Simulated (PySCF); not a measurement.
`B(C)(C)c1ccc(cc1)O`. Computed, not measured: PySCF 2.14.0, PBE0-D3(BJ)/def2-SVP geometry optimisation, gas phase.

```
atom  x, y, z in Å
C1    -2.7791    0.5421    0.5044
B2    -1.8433   -0.6186   -0.0133
C3    -2.5502   -1.9031   -0.5970
C4    -0.2870   -0.5026    0.0481
C5     0.3533    0.6493    0.5444
C6     1.7359    0.7621    0.6088
C7     2.5416   -0.2933    0.1645
O8     3.8846   -0.2420    0.2012
C9     1.9420   -1.4538   -0.3406
C10    0.5595   -1.5438   -0.3889
H11   -2.3205    1.5374    0.5923
H12   -3.1143    0.2515    1.5190
H13   -3.6994    0.6284   -0.0952
H14   -2.7954   -1.6779   -1.6532
H15   -1.9524   -2.8258   -0.6005
H16   -3.5149   -2.1074   -0.1062
H17   -0.2501    1.4899    0.8951
H18    2.2015    1.6718    1.0022
H19    4.1616    0.6048    0.5680
H20    2.5836   -2.2674   -0.6845
H21    0.1166   -2.4614   -0.7838
```

Problem. Give the dihedral angles H13–C1–B2–C4, C4–B2–C3–H16, H17–C5–C6–C7.

Solution. H13–C1–B2–C4 146° (anticlinal); C4–B2–C3–H16 148° (anticlinal); H17–C5–C6–C7 180° (antiperiplanar). Dihedral signs follow IUPAC: positive where, seen along the central bond, the front bond turns clockwise onto the rear one.

Problem. Which two atoms are farthest apart?

Solution. H16···H19, 8.17 Å; the next longest distance is 7.89 Å.

Problem. Work out the bond lengths B2–C3, C5–H17, C6–H18, C7–C9, C9–C10 in bohr.

Solution. For B2–C3 the difference vector is (-0.7069, -1.2845, -0.5837) Å, of length 1.5781 Å. 1 bohr = 0.529177 Å. B2–C3 2.982; C5–H17 2.065; C6–H18 2.069; C7–C9 2.647; C9–C10 2.620 bohr.

Problem. Where is the centre of mass (commonest isotopes), and what is the radius of gyration?

Solution. Mass 134.090 u; centre at (0.383, -0.453, 0.076) Å; Rg = √(Σ m r²/M) = 2.495 Å. As Ia + Ib + Ic = 2 Σ m r², the three principal moments sum to 1669.3 u·Å².

Problem. What is the repulsion energy of the bare nuclei, Σ ZA·ZB/RAB?

Solution. 469.06 Eh over 210 pairs, with full nuclear charges and distances in bohr; the largest single term is 18.89 Eh (C7 with O8).

Problem. What are the angles B2–C1–H12, H11–C1–H12, H15–C3–H16, B2–C4–C5, B2–C4–C10, C4–C5–C6, C5–C6–H18, C7–O8–H19?

Solution. From the scalar product of the two bond vectors; for B2–C1–H12 it is -0.5015 Å² over 1.5783 × 1.1074 Å², cos θ = -0.2870. B2–C1–H12 106.7°; H11–C1–H12 106.9°; H15–C3–H16 108.8°; B2–C4–C5 121.8°; B2–C4–C10 122.1°; C4–C5–C6 122.4°; C5–C6–H18 120.5°; C7–O8–H19 109.3°.

Problem. How far apart are these pairs, which share no bond: C3···H12, C4···H18, C5···H18, C7···H13, H12···H21, H15···H18, H17···H19?

Solution. C3···H12 3.072 Å (3 bonds apart); C4···H18 3.440 Å (3 bonds apart); C5···H18 2.161 Å (2 bonds apart); C7···H13 6.314 Å (6 bonds apart); H12···H21 4.806 Å (5 bonds apart); H15···H18 6.329 Å (6 bonds apart); H17···H19 4.511 Å (5 bonds apart).

Problem. Write the matrix of distances between heavy atoms (Å, lower triangle).

Solution. 
```
C1    0.000
B2    1.578  0.000
C3    2.692  1.578  0.000
C4    2.740  1.562  2.739  0.000
C5    3.134  2.597  4.031  1.408  0.000
C6    4.522  3.886  5.189  2.451  1.389  0.000
C7    5.397  4.401  5.394  2.839  2.413  1.400  0.000
O8    6.717  5.744  6.694  4.183  3.658  2.407  1.344  0.000
C9    5.195  3.890  4.522  2.454  2.780  2.420  1.401  2.353  0.000
C10   4.037  2.602  3.137  1.411  2.392  2.774  2.408  3.619  1.386  0.000
```

No frequency check. The numbers are those of one conformer.

The PBE0-D3(BJ)/def2-SVP geometry optimisation behind this (21 atoms in its input) took 11 min of wall time on one thread (processor not recorded).
